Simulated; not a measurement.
Consider the cleavage of the Si–Si bond: `C[SiH2][SiH](O)O` + `CCS` → `CCS[SiH2]C` + `O[SiH2]O`.

Computed with an electronic-structure code on PBE0-D4/def2-TZVP structures; ΔE is electronic, products minus reactants. CCSD(T)/CBS adds triple-zeta CCSD(T) − MP2 to the extrapolated MP2 energy (def2 sets, frozen cores). Functionals use def2-TZVPP. B3LYP here is the variant with VWN-RPA as its local correlation; programs differ in this. One conformer a species, not always the lowest.

`C[SiH2][SiH](O)O`:

Z-matrix (Å, degrees):
```
C
Si 1 1.877
H 1 1.092 2 110.9
H 1 1.092 2 110.2 3 119.6
H 1 1.092 2 111.0 3 -120.3
Si 2 2.337 1 111.1 3 -61.2
H 2 1.490 1 110.4 3 178.0
H 2 1.492 1 110.4 3 59.2
O 6 1.650 2 108.7 1 -170.5
O 6 1.649 2 105.1 1 -49.2
H 6 1.498 2 114.7 1 69.8
H 9 0.958 6 117.8 2 -147.4
H 10 0.958 6 118.6 2 170.9
```

`CCS`:

```xyz
9

C    -0.191   -0.165   -0.930
C    -0.063   -0.388    0.562
S    -0.053    1.137    1.542
H    -1.092    0.406   -1.162
H    -0.240   -1.121   -1.459
H     0.666    0.390   -1.319
H    -0.921   -0.945    0.947
H     0.828   -0.972    0.804
H     1.066    1.658    1.014
```

`CCS[SiH2]C`:

Cartesian coordinates in Å:
```
C -2.264 0.085 -0.931
C -1.541 1.074 -0.041
S 0.243 1.228 -0.397
Si 0.987 -0.561 0.491
C 2.849 -0.462 0.474
H -1.886 -0.929 -0.789
H -3.334 0.081 -0.702
H -2.138 0.345 -1.983
H -1.935 2.083 -0.181
H -1.663 0.826 1.016
H 0.451 -0.662 1.878
H 0.531 -1.775 -0.243
H 3.221 -0.374 -0.549
H 3.197 0.403 1.042
H 3.280 -1.363 0.916
```

`O[SiH2]O`:

Z-matrix (Å, degrees):
```
Si
O 1 1.642
O 1 1.642 2 113.5
H 1 1.481 2 111.5 3 116.9
H 1 1.481 2 103.8 3 -121.2
H 2 0.958 1 117.7 3 -66.0
H 3 0.958 1 117.7 2 -66.0
```

```csv
level,ΔE (eV)
B3LYP,-0.71
CCSD/def2-TZVPP,-0.77
```

Q: What does CCSD(T)/CBS give? (An estimate is asked.)

A: the program gave: -0.80 eV. The listed levels differ from it by 0.09, 0.03 eV.

Largest T1 diagnostic among the species: 0.012.

The D4 term adds −0.03 eV with B3LYP and −0.02 eV with PBE0; it sums over pairs of atoms, weighted by their polarisabilities, and B3LYP, whose exchange is more repulsive, gets the larger term. From PBE to PBE0 (25 % exact exchange), in def2-TZVPP and without D4, ΔE moves by −0.05 eV.

CCSD(T)/CBS has its own doubt, a few kJ/mol and more with outer-core shells, so smaller differences from it don't rank the levels.

Wall times of runs on species here (7 to 15 atoms): PBE0-D4/def2-TZVPP single point (4 runs), 0.9 to 2.1 s each on 2 to 4 threads, plus one NVIDIA H100 GPU for 2 of the runs; CCSD(T)/def2-TZVPP single point (4 runs), 2.7 to 15 s each on 2 to 4 threads, plus one NVIDIA H100 GPU for 2 of the runs; PBE0-D4/def2-TZVP relaxation (4 runs), 6 to 46 s each on 2 to 4 threads, plus one NVIDIA H100 GPU for 2 of the runs; PBE0-D4/def2-TZVP vibrational analysis (2 runs), 27 to 50 s each on 4 threads. They ran on various AMD EPYC, Arm Neoverse and Intel Xeon processors. The hosts and some GPUs were shared with other jobs. The program was a development build.
